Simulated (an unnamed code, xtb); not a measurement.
Bond length: GFN2-xTB against PBE0 for 10 species with N–Si bonds (Å; each level at its own relaxed geometries; xtb for GFN2-xTB; the unnamed code for the rest; where no basis is named, def2-TZVP; DFT functionals carry a dispersion term only where D3 is named).

| species | quantity | GFN2-xTB | PBE0 | GFN2-xTB − PBE0 |
|---|---|---|---|---|
| CH5NSi2 (SMILES [SiH3]C1=N[SiH2]1), singlet | mean N–Si bond | 1.781 | 1.796 | -0.015 |
| C2H11NSi2 (SMILES C[SiH2]NC[SiH3]), singlet | mean N–Si bond | 1.716 | 1.725 | -0.009 |
| CH7NSi (SMILES C[SiH2]N), singlet | mean N–Si bond | 1.725 | 1.725 | 0.000 |
| CH9NSi2 (SMILES C[Si@H](N)[SiH3]), singlet | mean N–Si bond | 1.730 | 1.728 | +0.001 |
| C2H9NSi (SMILES CN(C)[SiH3]), singlet | mean N–Si bond | 1.719 | 1.718 | +0.001 |
| C2H7NSi (SMILES C=C[SiH2]N), singlet | mean N–Si bond | 1.726 | 1.720 | +0.006 |
| H7NSi3 (SMILES N1[SiH2][SiH2][SiH2]1), singlet | mean N–Si bond | 1.750 | 1.741 | +0.009 |
| H5NSi2, N1[SiH2][SiH2]1 (C2v), singlet | mean N–Si bond | 1.743 | 1.730 | +0.013 |
| C2H9NSi2, CC[Si@H]1N[SiH2]1 (C1), singlet | mean N–Si bond | 1.746 | 1.733 | +0.013 |
| [H8NSi2]+ (SMILES [SiH3][NH2+][SiH3]), singlet | mean N–Si bond | 1.890 | 1.873 | +0.018 |

Over these rows GFN2-xTB lies above PBE0 in 7 and below it in 2. Mean signed difference +0.004 Å (median +0.004), mean absolute 0.008 Å. Range: -0.015 (CH5NSi2 (SMILES [SiH3]C1=N[SiH2]1), singlet) to +0.018 ([H8NSi2]+ (SMILES [SiH3][NH2+][SiH3]), singlet); nearest: CH7NSi (SMILES C[SiH2]N), singlet.

PBE0 is itself an approximate functional, so these are differences between two approximations. How the rows were picked: each rests on the lowest structure that PBE0 found for a species, here main-group singlets alone whose bonds of this kind lie within 0.06 Å of each other, and only if it has the bonds drawn (isomer and cluster sets apart). 22 such values of this class stand on points that pass the checks (modes over 15 cm⁻¹, clear bonding, no singlet with degenerate open orbitals and, where defined, T1 under 0.022 for singlets or 0.03 for open shells and <S²> within 0.1 of the pure value); species with a large T1 in CCSD(T) are not taken. For 14 of them GFN2-xTB reaches like points (same bonds, angles within 12°, torsions within 30°, angle sums at three-coordinate atoms within 8°) that pass too; the other 8 are left out, so the spread may be understated. These 10, one a species, are a random draw from those not tabulated elsewhere. Differences are taken before rounding.
